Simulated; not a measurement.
Polarisability of the uranium ion U+, [Rn] 5f3 7s2, at imaginary frequency. Calculated with a radial shooting solver on a logarithmic mesh with Libxc functionals: scalar-relativistic Kohn-Sham, LDA (Slater exchange, Perdew-Wang correlation), spin-polarised, spherical densities, finite nucleus; open shells are filled with parallel spins first (spin-orbit coupling, left out, can overturn this in heavy ions); Fermi nuclear charge, rms radius 5.8571 fm. Response by self-consistent Sternheimer equations with the Hartree and adiabatic LDA kernel, the relativistic mass of each level held fixed and spin-orbit coupling left out.

w (hartree)  alpha1(iw) (bohr^3)
0.00266                    77.62
0.0143                     77.22
0.0360                     75.06
0.0697                     68.91
0.118                      57.36
0.186                      42.55
0.280                      28.93
0.413                      19.02
0.605                      12.51
0.892                      8.138
1.35                       5.026
2.12                       2.812
3.59                       1.354
6.94                      0.5011
17.5                      0.1125

Static values: alpha1 = 77.63 bohr^3 (11.50 angstrom^3; uncoupled 151.7).

Cost: the run behind this took 2.6 s on one thread (processor not recorded).
